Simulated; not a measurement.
Results of a calculation; reference values are marked as such.
The thorium ion Th59+, 31 electrons, occupied as [Ar] 3d10 4s2 4p1.

Code: a radial shooting solver on a logarithmic mesh with Libxc functionals. Model: Dirac Kohn-Sham, BLYP, spin-unpolarised, spherical densities, finite nucleus; open shells fill j = l - 1/2 first; Fermi nuclear charge, rms radius 5.7848 fm.

Energy parts (eV):
total: -643247.08
kinetic: 792435.51
electron-nucleus: -1533167.21
Hartree: 106280.30
exchange-correlation: -8795.68

Orbitals (lengths in bohr, moments of r in powers of bohr; r(90%) holds 90 % of the orbital's charge):
orbital  occ.  eigenvalue (eV)       <r^4>  r(90%)      <r^2>
1s1/2       2        -113214.3   2.203e-07  0.0261  0.0002787
2s1/2       2        -23796.97  0.00002994  0.0921   0.004103
2p1/2       2        -23093.47  0.00001718  0.0799   0.002835
2p3/2       4        -19644.44  0.00003122  0.0930   0.003991
3s1/2       2        -8389.926   0.0009891   0.220    0.02567
3p1/2       2        -8077.007   0.0008326   0.211    0.02299
3p3/2       4        -7252.512    0.001254   0.234    0.02853
3d3/2       4        -6764.163   0.0007755   0.209    0.02126
3d5/2       6        -6591.824   0.0008720   0.215    0.02271
4s1/2       2        -4135.973     0.01345   0.418    0.09846
4p1/2       1        -3998.224     0.01288   0.415    0.09550
4p3/2       0        -3710.560     0.01734   0.447     0.1113
4d3/2       0        -3503.095     0.01511   0.434     0.1019
4d5/2       0        -3442.096     0.01633   0.442     0.1062
5s1/2       0        -2469.710      0.1027   0.691     0.2771

The highest occupied level is 4p1/2 at -3998.2 eV. The density falls to 0.001 e/bohr^3 at r = 0.74 bohr. For comparison, the ionisation energy in NIST's Atomic Spectra Database is 4025 eV (theoretical). In exact Kohn-Sham theory the highest level is minus the ionisation energy, but local and semilocal functionals leave it too shallow, through self-interaction and a potential that decays too fast; potentials with the right tail come closer.

Beside tabulated values, note that spin-unpolarised runs miss the spin-polarisation part of the exchange energy of open shells.

Time and hardware: the run behind this took 0.1 s of wall time on one thread (processor not recorded).
